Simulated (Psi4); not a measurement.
Psi4 was given this input:
```
memory 2 GB

molecule mol {
0 1
O     0.423788    1.313354   -0.109836
C     0.078837    0.159624   -0.013024
N     0.973498   -0.854778    0.086367
C    -1.363696   -0.299149    0.009924
H     0.689990   -1.814131    0.166908
H    -2.017251    0.563523   -0.073322
H    -1.551838   -0.975164   -0.821075
H    -1.572827   -0.821031    0.940975
H     1.956287   -0.639434    0.079237
}

set {
  basis 3-21g
  reference rks
}

energy('blyp')
print_variables()
```

Question: What nuclear repulsion energy does Psi4 with BLYP/3-21G give?

Answer: 122.3217 Eh

Question: What number of basis functions does BLYP/3-21G give?

Answer: 46

Question: What total energy does BLYP/3-21G give?

Answer: -207.980613 Ha

Question: What is the computed dipole moment (BLYP/3-21G)?

Answer: 3.52 D
